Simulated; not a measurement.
Species: the hassium ion Hs4+. Configuration: [Rn] 5f14 6d4.

Calculated with a radial shooting solver on a logarithmic mesh with Libxc functionals: scalar-relativistic Kohn-Sham, Wu-Cohen GGA, spin-polarised, spherical densities, point nucleus; open shells are filled with parallel spins first (spin-orbit coupling, left out, can overturn this in heavy ions).

Energy parts (eV):
part                       energy
total                 -1159721.68
kinetic                1509176.71
electron-nucleus      -3064585.62
Hartree                 412937.58
exchange-correlation    -17250.35

Orbitals (lengths in bohr, moments of r in powers of bohr; <r^-3> diverges for s and p1/2):
1s down: occ. 1; eigenvalue (eV) -175191.0; <r^2> 0.0001580; <r> 0.01044; <r^4> 7.697e-08
1s up: occ. 1; eigenvalue (eV) -175191.0; <r^2> 0.0001580; <r> 0.01044; <r^4> 7.697e-08
2s up: occ. 1; eigenvalue (eV) -35069.82; <r^2> 0.002313; <r> 0.04387; <r^4> 9.623e-06
2s down: occ. 1; eigenvalue (eV) -35069.69; <r^2> 0.002313; <r> 0.04387; <r^4> 9.623e-06
2p up: occ. 3; eigenvalue (eV) -26866.90; <r^2> 0.002341; <r> 0.04359; <r^4> 0.00001108; <r^-3> 97700
2p down: occ. 3; eigenvalue (eV) -26866.78; <r^2> 0.002341; <r> 0.04359; <r^4> 0.00001108; <r^-3> 97700
3s up: occ. 1; eigenvalue (eV) -9324.025; <r^2> 0.01500; <r> 0.1142; <r^4> 0.0003418
3s down: occ. 1; eigenvalue (eV) -9323.978; <r^2> 0.01500; <r> 0.1142; <r^4> 0.0003418
3p up: occ. 3; eigenvalue (eV) -7127.334; <r^2> 0.01764; <r> 0.1232; <r^4> 0.0004875; <r^-3> 25310
3p down: occ. 3; eigenvalue (eV) -7127.286; <r^2> 0.01764; <r> 0.1232; <r^4> 0.0004875; <r^-3> 25310
3d up: occ. 5; eigenvalue (eV) -5721.156; <r^2> 0.01498; <r> 0.1133; <r^4> 0.0003892; <r^-3> 2337
3d down: occ. 5; eigenvalue (eV) -5721.067; <r^2> 0.01498; <r> 0.1133; <r^4> 0.0003892; <r^-3> 2337
4s up: occ. 1; eigenvalue (eV) -2633.101; <r^2> 0.06730; <r> 0.2441; <r^4> 0.006451
4s down: occ. 1; eigenvalue (eV) -2632.992; <r^2> 0.06730; <r> 0.2441; <r^4> 0.006451
4p up: occ. 3; eigenvalue (eV) -1922.931; <r^2> 0.08400; <r> 0.2720; <r^4> 0.01019; <r^-3> 7223
4p down: occ. 3; eigenvalue (eV) -1922.834; <r^2> 0.08399; <r> 0.2720; <r^4> 0.01019; <r^-3> 7223
4d up: occ. 5; eigenvalue (eV) -1387.346; <r^2> 0.09058; <r> 0.2808; <r^4> 0.01241; <r^-3> 625.3
4d down: occ. 5; eigenvalue (eV) -1387.231; <r^2> 0.09058; <r> 0.2808; <r^4> 0.01241; <r^-3> 625.3
4f up: occ. 7; eigenvalue (eV) -874.7521; <r^2> 0.08290; <r> 0.2679; <r^4> 0.01163; <r^-3> 146.3
4f down: occ. 7; eigenvalue (eV) -874.6428; <r^2> 0.08289; <r> 0.2679; <r^4> 0.01163; <r^-3> 146.3
5s up: occ. 1; eigenvalue (eV) -685.5497; <r^2> 0.2639; <r> 0.4859; <r^4> 0.09671
5s down: occ. 1; eigenvalue (eV) -685.2926; <r^2> 0.2640; <r> 0.4859; <r^4> 0.09673
5p up: occ. 3; eigenvalue (eV) -452.4615; <r^2> 0.3520; <r> 0.5601; <r^4> 0.1748; <r^-3> 1999
5p down: occ. 3; eigenvalue (eV) -452.2310; <r^2> 0.3520; <r> 0.5601; <r^4> 0.1747; <r^-3> 1998
5d up: occ. 5; eigenvalue (eV) -261.2774; <r^2> 0.4598; <r> 0.6369; <r^4> 0.3123; <r^-3> 150.0
5d down: occ. 5; eigenvalue (eV) -261.0370; <r^2> 0.4592; <r> 0.6366; <r^4> 0.3109; <r^-3> 150.1
6s up: occ. 1; eigenvalue (eV) -149.0583; <r^2> 1.162; <r> 1.021; <r^4> 1.903
6s down: occ. 1; eigenvalue (eV) -147.8710; <r^2> 1.148; <r> 1.015; <r^4> 1.852
6p up: occ. 3; eigenvalue (eV) -90.4031; <r^2> 1.828; <r> 1.279; <r^4> 4.821; <r^-3> 360.5
6p down: occ. 3; eigenvalue (eV) -88.1541; <r^2> 1.794; <r> 1.267; <r^4> 4.647; <r^-3> 372.2
5f up: occ. 7; eigenvalue (eV) -86.1167; <r^2> 0.7538; <r> 0.8013; <r^4> 0.9976; <r^-3> 23.36
5f down: occ. 7; eigenvalue (eV) -85.5396; <r^2> 0.7413; <r> 0.7956; <r^4> 0.9538; <r^-3> 23.60
6d up: occ. 4; eigenvalue (eV) -45.5700; <r^2> 3.462; <r> 1.752; <r^4> 18.19; <r^-3> 16.80
7s up: occ. 0; eigenvalue (eV) -43.8688; <r^2> 5.698; <r> 2.268; <r^4> 45.15
6d down: occ. 0; eigenvalue (eV) -42.3941; <r^2> 3.467; <r> 1.750; <r^4> 18.53; <r^-3> 17.28
7s down: occ. 0; eigenvalue (eV) -40.8140; <r^2> 5.858; <r> 2.299; <r^4> 47.94
7p up: occ. 0; eigenvalue (eV) -30.4828; <r^2> 9.242; <r> 2.886; <r^4> 118.7; <r^-3> 69.99

The highest occupied level is 6d up at -45.570 eV. The density falls to 0.001 e/bohr^3 at r = 3.39 bohr. Summed over all electrons, <r^2> = 47.73 bohr^2, which gives a Langevin (diamagnetic) susceptibility term of -37.8 x 10^-6 cm^3/mol. Spin moment in Bohr magnetons: 4.

Run time: the calculation behind this took 0.46 s of wall time on one thread (processor not recorded).
